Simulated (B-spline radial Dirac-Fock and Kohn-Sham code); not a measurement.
**Magnetic form factor of the 4f shell of U⁴⁴⁺**

System: the U⁴⁴⁺ ion, configuration [Kr] 4d10 4f2.

The run's input, task.json:

```json
{"items": [{
  "Z": 92,
  "q": 44,
  "cfg": [[1, 0, 2], [2, 0, 2], [2, 1, 6], [3, 0, 2], [3, 1, 6], [3, 2, 10], [4, 0, 2], [4, 1, 6], [4, 2, 10], [4, 3, 2]],
  "A": 238,
  "rrms": 5.8571,
  "do": ["scatter"],
  "s": [0.0, 0.05, 0.1, 0.15, 0.2, 0.25, 0.3, 0.35, 0.4, 0.45, 0.5, 0.6, 0.7, 0.8, 0.9, 1.0, 1.1, 1.2, 1.4, 1.6, 1.8, 2.0, 2.5, 3.0, 3.5, 4.0, 5.0, 6.0],
  "pz": [0, 0.1, 0.15, 0.21, 0.31, 0.46, 0.67, 0.99, 1.4, 2.1, 3.1, 4.6, 6.7, 9.8, 14.0, 21.0, 31.0, 45.0, 66.0, 97.0, 140.0],
  "hv_scatter": [1000, 2000, 17479.3, 20000, 30000, 100000, 200000, 1000000]
}]}
```

Run with: `python xray_run.py task.json out`

Model: Dirac-Fock orbitals of the configuration average with a finite nucleus. Program: a radial atomic solver. ⟨j_K⟩ is the integral of the 4f radial density with the spherical Bessel function j_K(4πsr), s = sin θ/λ.

Hund's rules give S = 1, L = 5, J = 4 for 4f2, so g = 0.800, and the dipole approximation is F = ⟨j0⟩ + C₂⟨j2⟩ with C₂ = (2 − g)/g = 1.500.

```csv
s (Å⁻¹),⟨j0⟩,⟨j2⟩,⟨j4⟩,⟨j6⟩,F (dipole)
0,1.0000,0.0000,0.0000,0.0000,1.0000
0.05,0.9981,0.0008,0.0000,0.0000,0.9992
0.1,0.9925,0.0030,0.0000,0.0000,0.9970
0.15,0.9832,0.0067,0.0000,0.0000,0.9932
0.2,0.9703,0.0118,0.0001,0.0000,0.9880
0.25,0.9539,0.0183,0.0001,0.0000,0.9813
0.3,0.9342,0.0259,0.0003,0.0000,0.9732
0.35,0.9115,0.0347,0.0005,0.0000,0.9636
0.4,0.8859,0.0445,0.0008,0.0000,0.9527
0.45,0.8578,0.0551,0.0013,0.0000,0.9405
0.5,0.8273,0.0665,0.0019,0.0000,0.9270
0.6,0.7605,0.0906,0.0037,0.0001,0.8963
0.7,0.6879,0.1156,0.0065,0.0002,0.8613
0.8,0.6121,0.1403,0.0104,0.0005,0.8225
0.9,0.5353,0.1634,0.0155,0.0009,0.7804
1,0.4597,0.1841,0.0217,0.0016,0.7358
1.1,0.3870,0.2016,0.0290,0.0025,0.6894
1.2,0.3188,0.2153,0.0372,0.0039,0.6418
1.4,0.1996,0.2308,0.0555,0.0079,0.5458
1.6,0.1068,0.2307,0.0743,0.0137,0.4529
```

Radial moments of the shell: ⟨r²⟩ = 0.1024, ⟨r⁴⟩ = 0.01653, ⟨r⁶⟩ = 0.003884 in powers of bohr.

Values without a named source are computed, but for edge energies of neutral atoms, which are taken from tables.
